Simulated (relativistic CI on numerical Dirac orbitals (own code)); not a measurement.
**Md74+: sensitivity of the levels to the model**

Base calculation: Dirac-Coulomb-Breit CI, orbitals from a KLI potential per configuration, model QED (radiative potential, 1s self-energy scaled to tabulated hydrogen-like ionisation energies), unscaled Slater integrals.

Configurations in the expansion (outside the closed core [Ne]): 3s²3p⁶3d⁹, 3s²3p⁵3d¹⁰, 3s3p⁶3d¹⁰, 3s²3p⁶3d⁸4s, 3s²3p⁶3d⁸4p, 3s²3p⁴3d¹⁰4s, 3s²3p⁶3d⁸4d, 3s²3p⁵3d⁹4s, 3s²3p⁶3d⁸4f, 3s²3p⁴3d¹⁰4p, 3s²3p⁶3d⁷4s², 3s²3p⁴3d¹⁰4d, 3s²3p⁵3d⁹4p, 3s3p⁵3d¹⁰4s, 3s²3p⁶3d⁷4s4p, 3s²3p⁵3d⁹4d. Levels of other configurations are missing.

Variants: (1) P86 correlation estimate; (2) one mean potential for all configurations. Shifts of the energy above 3s²3p⁶3d⁹ ²D5/2, in eV, for the lowest level and the first level of each name with at least 55 % of one term (blank where a level changes its place among those of its configuration and J or its character, or is not in the variant):

| Level | Base | Δ(1) | Δ(2) |
| --- | --- | --- | --- |
| 3s²3p⁶3d⁹ ²D5/2 | 0.00 | 0.00 | 0.00 |
| 3s²3p⁶3d⁹ ²D3/2 | 294.31 | 0.00 | +0.01 |
| 3s²3p⁵3d¹⁰ ²P°3/2 | 881.50 | +0.38 | -0.54 |
| 3s²3p⁵3d¹⁰ ²P°1/2 | 2412.32 | +0.38 | -0.54 |
| 3s3p⁶3d¹⁰ ²S1/2 | 2819.41 | +0.56 | -0.33 |
| 3s²3p⁶3d⁸4s ⁴F9/2 | 3343.21 | +1.60 | -0.87 |
| 3s²3p⁶3d⁸4s ²F7/2 | 3348.22 | +1.60 | -0.83 |
| 3s²3p⁶3d⁸4s ²S1/2 | 3391.88 | +1.61 | -1.12 |
| 3s²3p⁶3d⁸4p ²P°1/2 | 3560.07 | +1.68 | -1.26 |
| 3s²3p⁶3d⁸4s ⁴F7/2 | 3637.22 | +1.60 | -0.33 |
| 3s²3p⁶3d⁸4s ⁴F5/2 | 3638.78 | +1.60 | -0.33 |
| 3s²3p⁶3d⁸4s ²G9/2 | 3657.87 | +1.60 | -0.42 |
| 3s²3p⁶3d⁸4s ²G7/2 | 3659.39 | +1.60 | -0.41 |
| 3s²3p⁶3d⁸4s ²P1/2 | 3664.33 | +1.60 | -0.45 |

At this charge energies of transitions that change n are usually good to better than 1 %, and those within a shell (Δn = 0) to a few per cent.

Ionisation energy from the two ground configurations alone: base 9617 eV; P86 correlation estimate 9619.36 eV. The NIST ASD value (theoretical) is 9620 eV.

LS names give the leading component of a level, which can be under half, so a name can repeat, a term be missing and a line seem to break the LS rules.

Run times: 3 timed runs behind this took 0.79 to 1.6 s of wall time each, on one thread (processor not recorded).
